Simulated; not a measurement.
Values are calculated unless marked as measured or tabulated.
Ionisation ladder of astatine, from At22+ to At43+. Each ion is in the ground configuration listed by NIST, and IE = E(next ion) - E(this ion). Code: a radial shooting solver on a logarithmic mesh with Libxc functionals. Model: Dirac Kohn-Sham, BLYP, spin-unpolarised, spherical densities, finite nucleus; open shells fill j = l - 1/2 first; Fermi nuclear charge, rms radius 5.5391 fm.

species           configuration  E (hartree)  IE, Delta-SCF (eV)  -e(HOMO) (eV)   HOMO  <r> HOMO (bohr)  IE, NIST (eV)    kind  error (eV)
At22+    [Kr] 4d10 4f14 5s2 5p1  -22732.8683              620.94         605.78  5p1/2            0.748            630  theory        -9.1
At23+        [Kr] 4d10 4f14 5s2  -22710.0490              704.70         688.96  5s1/2            0.720            720  theory       -15.3
At24+        [Kr] 4d10 4f14 5s1  -22684.1517              736.38         720.48  5s1/2            0.715            750  theory       -13.6
At25+            [Kr] 4d10 4f14  -22657.0900              840.02         813.78  4f7/2            0.399            790  theory       +50.0
At26+            [Kr] 4d10 4f13  -22626.2199              893.29         866.46  4f7/2            0.394            860  theory       +33.3
At27+            [Kr] 4d10 4f12  -22593.3920              947.73         920.32  4f7/2            0.388            920  theory       +27.7
At28+            [Kr] 4d10 4f11  -22558.5638              1003.3         975.33  4f7/2            0.383            990  theory       +13.3
At29+            [Kr] 4d10 4f10  -22521.6929              1060.0         1031.5  4f7/2            0.378           1050  theory       +10.0
At30+             [Kr] 4d10 4f9  -22482.7377              1117.9         1088.8  4f7/2            0.373           1120  theory        -2.1
At31+             [Kr] 4d10 4f8  -22441.6574              1176.8         1147.1  4f7/2            0.369           1180  theory        -3.2
At32+             [Kr] 4d10 4f7  -22398.4113              1236.8         1206.6  4f7/2            0.364           1250  theory       -13.2
At33+             [Kr] 4d10 4f6  -22352.9594              1307.1         1276.1  4f5/2            0.357           1320  theory       -12.9
At34+             [Kr] 4d10 4f5  -22304.9260              1369.7         1338.2  4f5/2            0.352           1380  theory       -10.3
At35+             [Kr] 4d10 4f4  -22254.5895              1433.5         1401.4  4f5/2            0.348           1450  theory       -16.5
At36+             [Kr] 4d10 4f3  -22201.9108              1498.2         1465.7  4f5/2            0.345           1510  theory       -11.8
At37+             [Kr] 4d10 4f2  -22146.8512              1564.1         1531.0  4f5/2            0.341           1590  theory       -25.9
At38+             [Kr] 4d10 4f1  -22089.3721              1631.0         1597.3  4f5/2            0.337           1650  theory       -19.0
At39+                 [Kr] 4d10  -22029.4358              1948.5         1917.2  4d5/2            0.362           1948  theory        +0.5
At40+                  [Kr] 4d9  -21957.8290              2011.6         1979.9  4d5/2            0.360           2007  theory        +4.6
At41+                  [Kr] 4d8  -21883.9051              2075.2         2043.3  4d5/2            0.357           2071  theory        +4.2
At42+                  [Kr] 4d7  -21807.6427              2139.4         2107.2  4d5/2            0.355           2139  theory        +0.4
At43+                  [Kr] 4d6  -21729.0203              2204.2         2171.7  4d5/2            0.353           2203  theory        +1.2

Reference values: NIST Atomic Spectra Database (exp. = measured, semi-emp. = semi-empirical, theory = theoretical value adopted there). The ionisation energy per charge of the ion left behind rises most, in proportion, at At39+ ([Kr] 4d10), from 41.819 to 48.713 eV. Spin polarisation and multiplet splitting are left out, so open shells lie too high by an amount that depends on their filling.

Beside tabulated values, note that spin-unpolarised runs miss the spin-polarisation part of the exchange energy of open shells.

Cost: 23 timed runs behind this took 0.1 to 0.14 s of wall time each (median 0.12 s), on one thread (processor not recorded).
